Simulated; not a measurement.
Fm17+, 83 electrons, occupied as [Hg] 5f3 (the NIST ground configuration). All-electron calculation, non-relativistic Kohn-Sham, PBE, spin-polarised, spherical densities, point nucleus; open shells are filled with parallel spins first (spin-orbit coupling, left out, can overturn this in heavy ions); relativity is left out, which matters for an element this heavy. Program: a radial shooting solver on a logarithmic mesh with Libxc functionals.

Unscreened Slater integrals over Kohn-Sham orbitals (hartree). They are taken over the spin-up orbitals.

integral,value
"F0(6s,6s)",0.75428
"F0(6s,5f)",0.86430
"G3(6s,5f)",0.14469
"F0(6s,5d)",0.88848
"G2(6s,5d)",0.10174
"F0(6s,5p)",0.89903
"G1(6s,5p)",0.080897
"F0(5f,5f)",1.1262
"F2(5f,5f)",0.58843
"F4(5f,5f)",0.39829
"F6(5f,5f)",0.29845
"F0(5f,5d)",1.1908
"F2(5f,5d)",0.61994
"F4(5f,5d)",0.42010
"G1(5f,5d)",0.77034
"G3(5f,5d)",0.49073
"G5(5f,5d)",0.35625
"F0(5f,5p)",1.2205
"F2(5f,5p)",0.62968
"G2(5f,5p)",0.58977
"G4(5f,5p)",0.40976
"F0(5d,5d)",1.2709
"F2(5d,5d)",0.67795
"F4(5d,5d)",0.46706
"F0(5d,5p)",1.3079
"F2(5d,5p)",0.69986
"G1(5d,5p)",0.88915
"G3(5d,5p)",0.56745
"F0(5p,5p)",1.3494
"F2(5p,5p)",0.73058

Derived for the open shells (J is the average intra-shell exchange parameter used in DFT+U). 5f: F4/F2 = 0.677, F6/F2 = 0.507, J = (286 F2 + 195 F4 + 250 F6)/6435 = 0.04982 hartree.

Run time: the calculation behind this took 0.22 s on one thread (processor not recorded).
